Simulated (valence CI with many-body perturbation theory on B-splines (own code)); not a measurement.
## Fm92+: calculated level list

Calculated by relativistic CI+MBPT: six valence electrons over a frozen Dirac-Fock core [He], a basis of 9 s, 9 p, 8 d, 6 f, 3 g, 1 h functions for each j, with the one-electron correlation potential Σ1 (screened to all orders), the two-electron term Σ2, the three-electron term Σ3, Breit, model QED; selected single and double excitations, second order for the rest, scaled by the run's own slope (own B-spline code, finite nucleus).

No measured spectrum was set against this ion. As an estimate, large intervals hold to a few tenths of a per cent, small ones and those within an open d or f shell to about a per cent. Among the levels kept, up to 2400 cm⁻¹ of a level comes from second order outside the variational space, and about a tenth of that is noise between levels of different J, which matters for small intervals.

Levels 1 to 45 of 50, with energies above the lowest level, (2s^2 2p1/2^2 2p3/2^2) J=2. "Leading %" is the weight of the configuration and term that name the level; weights of strongly mixed levels are sums over their largest components and can fall short, and the name can then belong to a minority configuration. In the jj column 3d3/2^4 stands for four electrons in 3d with j = 3/2.

| No. | Configuration | Term | J | E (× 10³ cm⁻¹) | Leading % | g | Leading jj | Second component |
| --- | --- | --- | --- | --- | --- | --- | --- | --- |
| 1 | 2s2 2p4 | 3P | 2 | 0.00 | 67 | 1.269 | 2s^2 2p1/2^2 2p3/2^2 (100 %) | 33 % 2s2 2p4 1D |
| 2 | 2s2 2p4 | 1S | 0 | 789.02 | 66 |  | 2s^2 2p1/2^2 2p3/2^2 (100 %) | 34 % 2s2 2p4 3P |
| 3 | 2s2 2p4 | 3P | 1 | 48499 | 100 | 1.443 | 2s^2 2p1/2 2p3/2^3 (100 %) |  |
| 4 | 2s2 2p4 | 1D | 2 | 48617 | 67 | 1.088 | 2s^2 2p1/2 2p3/2^3 (100 %) | 33 % 2s2 2p4 3P |
| 5 | 2s 2p5 | 3P° | 2 | 53871 | 100 | 1.426 | 2s 2p1/2^2 2p3/2^3 (100 %) |  |
| 6 | 2s 2p5 | 1P° | 1 | 54953 | 65 | 1.114 | 2s 2p1/2^2 2p3/2^3 (100 %) | 35 % 2s 2p5 3P° |
| 7 | 2s2 2p4 | 3P | 0 | 97701 | 66 |  | 2s^2 2p3/2^4 (100 %) | 34 % 2s2 2p4 1S |
| 8 | 2s 2p5 | 3P° | 0 | 102610 | 100 |  | 2s 2p1/2 2p3/2^4 (100 %) |  |
| 9 | 2s 2p5 | 3P° | 1 | 102970 | 65 | 1.226 | 2s 2p1/2 2p3/2^4 (100 %) | 35 % 2s 2p5 1P° |
| 10 | 2p6 | 1S | 0 | 109290 | 100 |  | 2p1/2^2 2p3/2^4 (100 %) |  |
| 11 | 2s2 2p3 3s | 3P° | 2 | 125060 | 50 | 1.444 | 2s^2 2p1/2^2 2p3/2 3s (100 %) | 23 % 2s2 2p3 3s 5S° |
| 12 | 2s2 2p3 3s | 1P° | 1 | 125170 | 33 | 1.097 | 2s^2 2p1/2^2 2p3/2 3s (100 %) | 28 % 2s2 2p3 3s 3D° |
| 13 | 2s2 2p3 3p | 3D | 2 | 126690 | 26 | 1.111 | 2s^2 2p1/2^2 2p3/2 3p1/2 (100 %) | 20 % 2s2 2p3 3p 3F |
| 14 | 2s2 2p3 3p | 3P | 1 | 126700 | 33 | 1.430 | 2s^2 2p1/2^2 2p3/2 3p1/2 (100 %) | 19 % 2s2 2p3 3p 5P |
| 15 | 2s2 2p3 3p | 3D | 3 | 140690 | 51 | 1.288 | 2s^2 2p1/2^2 2p3/2 3p3/2 (100 %) | 23 % 2s2 2p3 3p 5P |
| 16 | 2s2 2p3 3p | 3P | 1 | 140710 | 34 | 1.292 | 2s^2 2p1/2^2 2p3/2 3p3/2 (100 %) | 27 % 2s2 2p3 3p 1P |
| 17 | 2s2 2p3 3p | 3P | 2 | 141070 | 46 | 1.286 | 2s^2 2p1/2^2 2p3/2 3p3/2 (100 %) | 17 % 2s2 2p3 3p 1D |
| 18 | 2s2 2p3 3p | 3P | 0 | 141400 | 68 |  | 2s^2 2p1/2^2 2p3/2 3p3/2 (100 %) | 32 % 2s2 2p3 3p 1S |
| 19 | 2s2 2p3 3d | 3D° | 2 | 142110 | 33 | 1.013 | 2s^2 2p1/2^2 2p3/2 3d3/2 (100 %) | 19 % 2s2 2p3 3d 3F° |
| 20 | 2s2 2p3 3d | 3F° | 3 | 142190 | 27 | 1.027 | 2s^2 2p1/2^2 2p3/2 3d3/2 (100 %) | 22 % 2s2 2p3 3d 3G° |
| 21 | 2s2 2p3 3d | 3D° | 1 | 142250 | 37 | 1.029 | 2s^2 2p1/2^2 2p3/2 3d3/2 (100 %) | 27 % 2s2 2p3 3d 3P° |
| 22 | 2s2 2p3 3d | 3P° | 0 | 142350 | 66 |  | 2s^2 2p1/2^2 2p3/2 3d3/2 (100 %) | 23 % 2s2 2p3 3d 5D° |
| 23 | 2s2 2p3 3d | 3F° | 4 | 145150 | 52 | 1.210 | 2s^2 2p1/2^2 2p3/2 3d5/2 (100 %) | 23 % 2s2 2p3 3d 5D° |
| 24 | 2s2 2p3 3d | 3D° | 2 | 145290 | 34 | 1.190 | 2s^2 2p1/2^2 2p3/2 3d5/2 (100 %) | 22 % 2s2 2p3 3d 1D° |
| 25 | 2s2 2p3 3d | 3D° | 3 | 145450 | 49 | 1.195 | 2s^2 2p1/2^2 2p3/2 3d5/2 (100 %) | 14 % 2s2 2p3 3d 1F° |
| 26 | 2s2 2p3 3d | 1P° | 1 | 145630 | 31 | 1.094 | 2s^2 2p1/2^2 2p3/2 3d5/2 (100 %) | 28 % 2s2 2p3 3d 3P° |
| 27 | 2s2 2p3 3s | 5S° | 2 | 173480 | 54 | 1.551 | 2s^2 2p1/2 2p3/2^2 3s (100 %) | 36 % 2s2 2p3 3s 3D° |
| 28 | 2s2 2p3 3s | 3S° | 1 | 173630 | 56 | 1.268 | 2s^2 2p1/2 2p3/2^2 3s (100 %) | 44 % 2s2 2p3 3s 3D° |
| 29 | 2s2 2p3 3s | 3D° | 3 | 173640 | 100 | 1.265 | 2s^2 2p1/2 2p3/2^2 3s (100 %) |  |
| 30 | 2s2 2p3 3s | 1D° | 2 | 173770 | 68 | 0.981 | 2s^2 2p1/2 2p3/2^2 3s (100 %) | 31 % 2s2 2p3 3s 3D° |
| 31 | 2s2 2p3 3s | 3P° | 0 | 174410 | 100 |  | 2s^2 2p1/2 2p3/2^2 3s (100 %) |  |
| 32 | 2s2 2p3 3s | 3P° | 1 | 174430 | 67 | 1.262 | 2s^2 2p1/2 2p3/2^2 3s (100 %) | 33 % 2s2 2p3 3s 1P° |
| 33 | 2s2 2p3 3p | 5P | 1 | 175040 | 46 | 1.604 | 2s^2 2p1/2 2p3/2^2 3p1/2 (100 %) | 22 % 2s2 2p3 3p 3D |
| 34 | 2s2 2p3 3p | 3F | 2 | 175090 | 33 | 1.158 | 2s^2 2p1/2 2p3/2^2 3p1/2 (100 %) | 19 % 2s2 2p3 3p 5P |
| 35 | 2s2 2p3 3p | 3F | 3 | 175180 | 44 | 1.043 | 2s^2 2p1/2 2p3/2^2 3p1/2 (100 %) | 33 % 2s2 2p3 3p 1F |
| 36 | 2s2 2p3 3p | 3P | 2 | 175840 | 49 | 1.264 | 2s^2 2p1/2 2p3/2^2 3p1/2 (99 %) | 22 % 2s2 2p3 3p 1D |
| 37 | 2s2 2p3 3p | 3D | 1 | 175920 | 74 | 0.593 | 2s^2 2p1/2 2p3/2^2 3p1/2 (100 %) | 22 % 2s2 2p3 3p 1P |
| 38 | 2s2 2p3 3p | 3P | 0 | 176630 | 66 |  | 2s^2 2p1/2 2p3/2^2 3p1/2 (99 %) | 34 % 2s2 2p3 3p 1S |
| 39 | 2s 2p4 3s | 5P | 3 | 178150 | 68 | 1.492 | 2s 2p1/2^2 2p3/2^2 3s (100 %) | 32 % 2s 2p4 3s 3D |
| 40 | 2s 2p4 3s | 3P | 2 | 178550 | 57 | 1.324 | 2s 2p1/2^2 2p3/2^2 3s (100 %) | 19 % 2s 2p4 3s 3D |
| 41 | 2s 2p4 3s | 3S | 1 | 179550 | 66 | 1.938 | 2s 2p1/2^2 2p3/2^2 3s (100 %) | 20 % 2s 2p4 3s 5P |
| 42 | 2s 2p4 3s | 1P | 1 | 179650 | 36 | 0.934 | 2s 2p1/2^2 2p3/2^2 3s (100 %) | 34 % 2s 2p4 3s 3D |
| 43 | 2s 2p4 3s | 3P | 2 | 179760 | 59 | 1.325 | 2s 2p1/2^2 2p3/2^2 3s (100 %) | 20 % 2s 2p4 3s 1D |
| 44 | 2s 2p4 3p | 3D° | 3 | 179840 | 41 | 1.270 | 2s 2p1/2^2 2p3/2^2 3p1/2 (100 %) | 23 % 2s 2p4 3p 5D° |
| 45 | 2s 2p4 3p | 5P° | 2 | 179860 | 28 | 1.530 | 2s 2p1/2^2 2p3/2^2 3p1/2 (100 %) | 18 % 2s 2p4 3p 5S° |

The ionisation energy to 2s2 2p3 2P°_3/2 of the next ion comes out as 31336 eV (NIST: 31300 ± 400 eV (theoretical)). All 50 levels together are meant to be complete up to 182880 × 10³ cm⁻¹.

Timing: the run behind this took 4.7 min of wall time on one thread of Intel Xeon at 2.3 GHz. The host was shared with other jobs.
